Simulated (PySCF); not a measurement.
## Structure from 2D NMR

Compound of formula C₅H₁₁NSi₃. Correlations simulated from computed shifts and the bond graph:

HSQC (one-bond C–H):
```
  δH     δC
6.26  141.2
5.46  123.3
5.43  123.3
2.23   28.5
0.74  -10.1
0.58  -10.1
```

COSY cross peaks (H two or three bonds apart, from the bond graph; peaks can be absent where the dihedral angle is near 90°):
```
  δH    δH
6.26  5.46
6.26  5.43
6.26  2.23
5.46  5.43
4.79  4.76
4.79  0.74
4.79  0.58
4.76  0.74
4.76  0.58
0.74  0.58
```

HMBC (two and three bonds, from the bond graph):
```
  δH                   δC
6.26          123.3, 28.5
5.46          141.2, 28.5
5.43          141.2, 28.5
4.79   124.1, 28.5, -10.1
4.76   124.1, 28.5, -10.1
2.23  141.2, 124.1, 123.3
```

Carbons without hydrogens: δ 124.1.

[PySCF 2.14: coordinates at the GFN2-xTB level; GIAO PBE0/pcSseg-1 shieldings; no solvent model; single conformer; equivalent nuclei averaged; non-relativistic Hamiltonian]

Chemical shifts δ = σref − σ; 1H and 13C against TMS, all at this level.

Exchangeable hydrogens are left out of these lists.

Task: Assemble the structure.

Result: `C=CC[Si]1(C#N)[SiH2]C[SiH2]1`.

Structure with atom numbers: `[CH2:1]=[CH:2][CH2:3][Si:4]1([C:5]#[N:6])[SiH2:7][CH2:8][SiH2:9]1`. Each H is labelled by its parent atom. Ha(C1) is cis to C3; Hb(C1) is trans to C3.

- δC 141.2 is C2, an alkene CH (δH 6.26).
- δC 124.1 is C5, a nitrile carbon.
- δC 123.3 is C1, a terminal =CH2 carbon (δH 5.43, 5.46).
- δC 28.5 is C3, an allylic sp3 CH2 bonded to Si (δH 2.23).
- δC -10.1 is C8, an sp3 CH2 bonded to 2 Si (δH 0.74, 0.58).
- HMBC from δH 4.79 reaches the proton-free carbon C5.
- HMBC from δH 4.76 reaches the proton-free carbon C5.
- HMBC from δH 2.23 reaches the proton-free carbon C5.
- COSY links 6.26–5.46, 6.26–5.43, 6.26–2.23, 5.46–5.43, 4.79–4.76, 4.79–0.74.

The shifts were computed for this structure.

Shifts are as computed. Against solution values, carbons near 30 ppm lie about +3 ppm off and those near 130 ppm about +5 ppm. Of 1211 compounds with measured shifts, 218 miss one by over three times the rms of a fit or turn the order of signals round; such compounds aren't used in these exercises.

Time and hardware: the PBE0/pcSseg-1 NMR shielding run behind this (20 atoms in its input) took 60 s of wall time on one thread of Arm Neoverse V2, with a peak memory of 0.96 GiB. The host was shared with other jobs, which can slow a run.
